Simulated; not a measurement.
Calculated with an electronic-structure code (gas phase, PBE0-D4/def2-TZVP geometries, no zero-point term in ΔE). CBS: MP2 limit from def2 TZ/QZ plus the TZ coupled-cluster correction, frozen cores. DFT in def2-TZVPP. For Ge outer-core shells are correlated without core-valence functions, which leaves a few kJ/mol of doubt a bond. Scalar relativity is left out up to krypton. Each species was taken in one conformer, which may not be the lowest.

Consider the cleavage of the Ge–B bond: `C[B](C)[GeH3]` + `NBS` → `NB[S][GeH3]` + `CBC`.

```json
{"species": "`C[B](C)[GeH3]`", "r2SCAN energy (Eh)": "-2183.43041"}
{"species": "`NBS`", "r2SCAN energy (Eh)": "-480.24008"}
{"species": "`NB[S][GeH3]`", "r2SCAN energy (Eh)": "-2558.45267"}
{"species": "`CBC`", "r2SCAN energy (Eh)": "-105.23674"}
```

(1) Work out ΔE.

Largest T1 diagnostic among the species: 0.012.

Answers

(1) ΔE = (-2558.45267) + (-105.23674) − (-2183.43041) − (-480.24008) = -0.01892 Eh = -49.7 kJ/mol. CCSD(T)/CBS gives -48.5 kJ/mol.

From PBE to PBE0 (25 % exact exchange), in def2-TZVPP and without D4, ΔE moves by −4.2 kJ/mol. In def2-TZVPP, CCSD(T) changes the Hartree–Fock value by +16.4 kJ/mol (the triples alone add +0.4 kJ/mol) and MP2 changes it by +9.9 kJ/mol. Leaving LDA and LC-ωPBE aside and taking each functional with its dispersion term where it has one, the values, not all of them listed here, spread over 12.4 kJ/mol, from BHLYP-D4 to PBE-D4. LDA lies +7.1 kJ/mol from PBE without D4.

Wall-clock times of runs on species here (7 to 13 atoms): LC-wPBE/def2-TZVPP single point, 1.4 s on 4 threads; PBE0-D4/def2-TZVPP single point (4 runs), 1.6 to 3 s each on 2 to 4 threads; PBE0-D4/def2-TZVP relaxation (4 runs), 16 to 31 s each on 2 to 4 threads; PBE0-D4/def2-TZVP vibrational analysis (4 runs), 53 s to 2.8 min each on 2 to 4 threads. The processor was Intel Xeon 6975P-C (where recorded). Some hosts were shared, and the program was a development build.
